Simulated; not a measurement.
Reactions of `[SiH3]C[O][SnH3]`.

Calculated with an electronic-structure code (gas phase, PBE0-D4/def2-TZVP geometries, no zero-point term in ΔE). CBS: MP2 limit from def2 TZ/QZ plus the TZ coupled-cluster correction, frozen cores. This one scheme is used for every species. def2 core potentials past Kr. For Ga, Sn outer-core shells are correlated without core-valence functions, which leaves a few kJ/mol of doubt a bond. Scalar relativity is left out up to krypton. One conformer a species, not always the lowest.

Problem. Order these by ΔE at CCSD(T)/CBS, lowest first. (Estimate.)
A. `[SiH3]C[O][SnH3]` + `CB(N)[SiH3]` → `CB(N)[SiH2][SiH3]` + `C[O][SnH3]`
B. `[SiH3]C[O][SnH3]` + H₂S → `SC[O][SnH3]` + SiH₄
C. `[SiH3]C[O][SnH3]` + `C=N[SiH2]N` → `C=N[SiH2]N[SiH3]` + `C[O][SnH3]`
D. `[SiH3]C[O][SnH3]` + `CCO` → `CCO[SiH3]` + `C[O][SnH3]`
E. `[SiH3]C[O][SnH3]` + `COBCl` → `[SiH3]OBCl` + `CC[O][SnH3]`
F. `[SiH3]C[O][SnH3]` + `[CH3][GaH2]` → `[SiH3]C[CH2][GaH2]` + `[OH][SnH3]`

Solution. E (-169.0 kJ/mol), D (-102.0 kJ/mol), C (-68.7 kJ/mol), F (-57.6 kJ/mol), A (-22.1 kJ/mol), B (+8.8 kJ/mol).

Largest T1 diagnostic: 0.014, for `SC[O][SnH3]`.

Wall times of runs on species here (3 to 15 atoms): PBE0-D4/def2-TZVP relaxation (17 runs), 0.6 to 82 s each; PBE0-D4/def2-TZVP vibrational analysis (14 runs), 2.9 s to 3.9 min each. They ran on 2 to 4 threads of various AMD EPYC, Arm Neoverse and Intel Xeon processors (where recorded). Some hosts were shared, so the times are rough. The program was a development build.
